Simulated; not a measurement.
Results of a calculation; reference values are marked as such.
All-electron atom: Ra2+ in [Rn].

Code: a radial shooting solver on a logarithmic mesh with Libxc functionals. Model: scalar-relativistic Kohn-Sham, r2SCAN, spin-polarised, spherical densities, finite nucleus; meta-GGA in the generalised Kohn-Sham scheme; Fermi nuclear charge, rms radius 5.7211 fm.

Energy parts (eV):
| part | energy |
|---|---|
| total | -679342.72 |
| kinetic | 784593.81 |
| electron-nucleus | -1706803.15 |
| Hartree | 254743.00 |
| exchange-correlation | -11876.38 |

Orbitals (lengths in bohr, moments of r in powers of bohr; <r^-3> diverges for s and p1/2; r(max) is where P^2 peaks):
| orbital | occ. | eigenvalue (eV) | <r^2> | r(max) | <r^-3> | <r> |
|---|---|---|---|---|---|---|
| 1s | 2 | -104254.3 | 0.0002964 | 0.008783 | - | 0.01457 |
| 2s | 2 | -19204.73 | 0.004452 | 0.05164 | - | 0.06119 |
| 2p | 6 | -16187.91 | 0.003897 | 0.04363 | 39430 | 0.05640 |
| 3s | 2 | -4787.002 | 0.02849 | 0.1458 | - | 0.1577 |
| 3p | 6 | -3936.153 | 0.03010 | 0.1475 | 9420 | 0.1610 |
| 3d | 10 | -3143.655 | 0.02503 | 0.1205 | 1084 | 0.1463 |
| 4s | 2 | -1191.964 | 0.1333 | 0.3259 | - | 0.3438 |
| 4p | 6 | -912.4761 | 0.1540 | 0.3460 | 2411 | 0.3683 |
| 4d | 10 | -611.9186 | 0.1698 | 0.3501 | 250.5 | 0.3841 |
| 4f | 14 | -287.6451 | 0.1773 | 0.3088 | 54.23 | 0.3878 |
| 5s | 2 | -258.6419 | 0.6015 | 0.6898 | - | 0.7337 |
| 5p | 6 | -175.3128 | 0.7665 | 0.7651 | 522.1 | 0.8262 |
| 5d | 10 | -82.9426 | 1.130 | 0.8799 | 42.29 | 0.9956 |
| 5f | 0 | -7.3041 | 6.502 | 1.417 | 2.193 | 2.232 |
| 6s | 2 | -48.0286 | 3.160 | 1.525 | - | 1.681 |
| 6p | 6 | -29.1070 | 4.741 | 1.828 | 77.02 | 2.056 |
| 6d | 0 | -10.7649 | 11.02 | 2.586 | 3.822 | 3.097 |
| 7s | 0 | -11.2199 | 17.77 | 3.541 | - | 3.975 |

The highest occupied level is 6p at -29.107 eV. The electron density at the nucleus is 4.846e+06 e/bohr^3 (large components only).

The run behind this took 0.32 s (wall time) on one thread (processor not recorded).
